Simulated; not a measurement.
Consider the formal exchange of groups at a Te–Si bond: `C[SiH2][TeH]` + `N=C[SiH3]` → `N=C([SiH3])[TeH]` + `C[SiH3]`.

Isolated molecules relaxed with PBE0-D4/def2-TZVP; ΔE leaves out vibrations. CCSD(T)/CBS adds triple-zeta CCSD(T) − MP2 to the extrapolated MP2 energy (def2 sets, frozen cores). This one scheme is used for every species. Functionals use def2-TZVPP. Elements past krypton have def2 core potentials. For Te outer-core shells are correlated without core-valence functions, which leaves a few kJ/mol of doubt a bond. One conformer a species, not always the lowest.

| species | PBE-D4 energy (Eh) |
| --- | --- |
| `C[SiH2][TeH]` | -599.06440 |
| `N=C[SiH3]` | -385.09371 |
| `N=C([SiH3])[TeH]` | -653.12158 |
| `C[SiH3]` | -331.01236 |

Question: Work out ΔE.

Answer: ΔE = (-653.12158) + (-331.01236) − (-599.06440) − (-385.09371) = 0.02417 Eh = +0.66 eV. CCSD(T)/CBS gives +0.75 eV.

Largest T1 diagnostic among the species: 0.013.

The D4 term adds −0.05 eV with B3LYP and −0.02 eV with PBE0; it sums over pairs of atoms, weighted by their polarisabilities, and B3LYP, whose exchange is more repulsive, gets the larger term. In def2-TZVPP, CCSD(T) changes the Hartree–Fock value by −0.21 eV (the triples alone add −0.05 eV) and MP2 changes it by −0.22 eV. From PBE to PBE0 (25 % exact exchange), in def2-TZVPP and without D4, ΔE moves by +0.10 eV.

B3LYP here is the variant with VWN-RPA as its local correlation; programs differ in this.

Wall times of runs on species here (8 to 9 atoms): PBE-D4/def2-TZVPP single point (4 runs), 0.75 to 2.8 s each; PBE0-D4/def2-TZVPP single point (4 runs), 0.7 to 3.3 s each; PBE0-D4/def2-TZVP vibrational analysis (3 runs), 18 s to 2.1 min each; CCSD(T)/def2-TZVPP single point (4 runs), 3.9 s to 2.1 min each. They ran on 2 to 4 threads of Arm Neoverse V1 or Arm Neoverse V2 (where recorded). Some hosts were shared, and the program was a development build.
